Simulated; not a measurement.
Reactions of `OB(F)N[SiH3]`.

Gas-phase electronic energies from the program, PBE0-D4/def2-TZVP geometries. CBS: MP2 limit from def2 TZ/QZ plus the TZ coupled-cluster correction, frozen cores. This one scheme is used for every species. Functionals use def2-TZVPP. For Se outer-core shells are correlated without core-valence functions, which leaves a few kJ/mol of doubt a bond. Scalar relativity is left out up to krypton. One conformer a species, not always the lowest.

```csv
reaction,PBE-D4 (kcal/mol),ωB97X-V (kcal/mol)
`OB(F)N[SiH3]` + `C=C=C(O)Cl` → `C=C=C(Cl)O[SiH3]` + `NB(O)F`,-6.1,-6.6
`OB(F)N[SiH3]` + `NB[SeH]` → `[SiH3]NB[SeH]` + `NB(O)F`,2.9,3.5
`OB(F)N[SiH3]` + CH₃OH → `COB(O)F` + `N[SiH3]`,-4.5,-5.0
`OB(F)N[SiH3]` + H₂ → `FBN[SiH3]` + H₂O,24.1,24.6
`OB(F)N[SiH3]` + `[SiH3]C#CS` → `[SiH3]C#CS[SiH3]` + `NB(O)F`,-3.6,-0.9
`OB(F)N[SiH3]` + SiH₄ → `OB([SiH3])N[SiH3]` + H–F,34.7,39.4
`OB(F)N[SiH3]` + `NC=O` → `NC(=O)B(O)F` + `N[SiH3]`,25.2,26.5
`OB(F)N[SiH3]` + `CNC` → `CN(C)B(O)F` + `N[SiH3]`,1.0,1.6
`OB(F)N[SiH3]` + `[F][AlH][F]` → `[F][Al]([F])[SiH3]` + `NB(O)F`,5.8,10.5
`OB(F)N[SiH3]` → `NB(O)F` + `[SiH2]`,68.3,71.9
```

Question: Give the CCSD(T)/CBS values in the same order. (Best estimate.)

Answer: the program gave: -7.0, 2.9, -4.7, 23.7, -1.4, 37.6, 26.8, 1.3, 11.0, 69.6 kcal/mol.

Largest T1 diagnostic: 0.016, for `NC=O`.

Wall times of runs on species here: PBE0-D4/def2-TZVP vibrational analysis (21 runs), 0.15 s to 3 min each. They ran on 2 to 4 threads of various AMD EPYC, Arm Neoverse and Intel Xeon processors (where recorded), plus one NVIDIA H100 GPU for one of the runs. Some shared hosts and GPUs; development build.
